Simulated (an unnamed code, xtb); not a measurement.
Ranking isomers of C5H8BrF

11 gas-phase structures of C5H8BrF, from a drawn sample of its isomers (lower ones may exist). Each was relaxed with GFN2-xTB; where two conformers were screened, the lower at r2SCAN-D4/def2-SVP//GFN2-xTB is listed:

A. `C/C(=C/CBr)CF`, a singlet
B. `FC[C@H]1C[C@H](Br)C1`, a singlet
C. `CC(C)=C(Br)CF`, a singlet
D. `CC/C=C(/F)CBr`, a singlet
E. `C[C@@]1(CBr)C[C@H]1F`, a singlet
F. `C[C@@]1(Br)CC[C@H]1F`, a singlet
G. `C[C@@H]1C[C@@H](Br)[C@H]1F`, a singlet
H. `FC1(CBr)CCC1`, a singlet
I. `C/C(=C\Br)CCF`, a singlet
J. `CC(C)=C[C@H](F)Br`, a singlet
K. `CC(C)/C=C(/F)Br`, a singlet

Estimate their order in r2SCAN-D4/def2-SVP//GFN2-xTB energy at these geometries, lowest first.

Calculated order at r2SCAN-D4/def2-SVP//GFN2-xTB: F (0.000), J (0.044), H (0.101), D (0.149), I (0.172), G (0.174), C (0.187), K (0.202), A (0.226), B (0.257), E (0.272) eV. Less than 1 kcal/mol parts D and I; I and G; G and C; C and K; K and A; A and B; B and E, so the order within those pairs means little.

Energies above the lowest of each column, in eV; the last columns are at r2SCAN-D4/def2-SVP geometries and were run for some of them only (a dash: not run or not comparable):

| structure | GFN2-xTB | HF/STO-3G | r2SCAN-D4/def2-SVP//GFN2-xTB | r2SCAN-D4/def2-SVP | CCSD(T)/def2-SVP + ΔMP2/def2-TZVPP |
| --- | --- | --- | --- | --- | --- |
| F | 0.000 | 0.007 | 0.000 | 0.000 | 0.000 |
| J | 0.478 | 0.949 | 0.044 | 0.051 | 0.038 |
| H | 0.105 | 0.000 | 0.101 | 0.099 | 0.070 |
| D | 0.514 | 0.850 | 0.149 | 0.120 | 0.089 |
| I | 0.446 | 0.911 | 0.172 | 0.167 | – |
| G | 0.161 | 0.006 | 0.174 | 0.167 | 0.159 |
| C | 0.406 | 0.959 | 0.187 | – | – |
| K | 0.496 | 0.618 | 0.202 | – | – |
| A | 0.520 | 1.149 | 0.226 | – | – |
| B | 0.130 | 0.203 | 0.257 | – | – |
| E | 0.398 | 0.820 | 0.272 | – | – |

Every level run on F puts it lowest or level with the lowest. Flexible structures stand in one conformer each, not always the lowest. Frequencies (GFN2-xTB) were run for D, F, G, H, J alone. ΔMP2 is the change of the MP2 energy from the smaller to the larger basis.

Over these structures GFN2-xTB departs from r2SCAN-D4/def2-SVP//GFN2-xTB by 0.156 eV on average once a common shift is removed. The r2SCAN-D4/def2-SVP//GFN2-xTB energy: about 2.2 s on a shared host (unnamed code, xtb 6.7.1).

Hardware for the timed runs behind this: 4 threads of Arm Neoverse V2. The machines were shared, and the unnamed code was a development build.
